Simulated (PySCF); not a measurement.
Calculation: B3LYP-D3(BJ)/def2-TZVP // PBE0-D4/def2-SVP (PySCF). Gas-phase values, no solvent. One relaxed conformer stands for a flexible species; it need not be the lowest. B3LYP has the VWN-RPA correlation part, as in Gaussian. Excitations are Tamm–Dancoff values on a coarser integration grid. The basis has no diffuse functions, so Rydberg states are missing or too high.

Reference species (SMILES): `B[C@@H]1[C@H]2CC[C@]1(C=O)CC2` (neutral, multiplicity 1).

```json
{
  "S1 excitation (TDA)": "4.20 eV",
  "LUMO": "-1.81 eV",
  "HOMO": "-7.05 eV"
}
```

Changed species: `B[C@@H]1C[C@H]2C[C@@H]1C[C@@H]2C=O`.

Task: Give the shifts of the S1 excitation (TDA), LUMO and HOMO.

Result: the S1 excitation (TDA) increases by 0.15 eV, to 4.35 eV; the LUMO rises by 0.21 eV, to -1.60 eV; the HOMO falls by 0.12 eV, to -7.17 eV.
